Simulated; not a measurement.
Reaction (redistribution): `[SiH3][O][Zn][Cl]` + `CN[SiH](F)Br` → `F[SiH](Br)N[SiH3]` + `C[O][Zn][Cl]`

Gas-phase electronic energies from the program, PBE0-D4/def2-TZVP geometries. CCSD(T)/CBS is the MP2 limit (def2-TZVPP, def2-QZVPP) plus CCSD(T) − MP2 in def2-TZVPP, frozen cores. For Br outer-core shells are correlated without core-valence functions, which leaves a few kJ/mol of doubt a bond. Scalar relativity is left out up to krypton. One conformer a species, not always the lowest.

```tsv
species	SCS-MP2/def2-QZVPP energy (Eh)
`[SiH3][O][Zn][Cl]`	-2604.17802
`CN[SiH](F)Br`	-3057.67907
`F[SiH](Br)N[SiH3]`	-3308.73575
`C[O][Zn][Cl]`	-2353.08873
```

(1) Work out ΔE.

Largest T1 diagnostic among the species: 0.015.

Answers

(1) ΔE = (-3308.73575) + (-2353.08873) − (-2604.17802) − (-3057.67907) = 0.03261 Eh = +85.6 kJ/mol. CCSD(T)/CBS gives +82.5 kJ/mol.

In def2-TZVPP, CCSD(T) changes the Hartree–Fock value by −7.7 kJ/mol (the triples alone add −1.9 kJ/mol) and MP2 by −4.4 kJ/mol. From PBE to PBE0 (25 % exact exchange), in def2-TZVPP and without D4, ΔE moves by +6.5 kJ/mol.

Wall times of runs on species here (7 to 10 atoms): PBE0-D4/def2-TZVPP single point (4 runs), 3.1 to 4.5 s each; CCSD(T)/def2-TZVPP single point (2 runs), 4.9 to 5.1 min each. They ran on 4 threads of AMD EPYC 7R43 or Arm Neoverse V1. The hosts were shared, so the times are rough. The program was a development build.
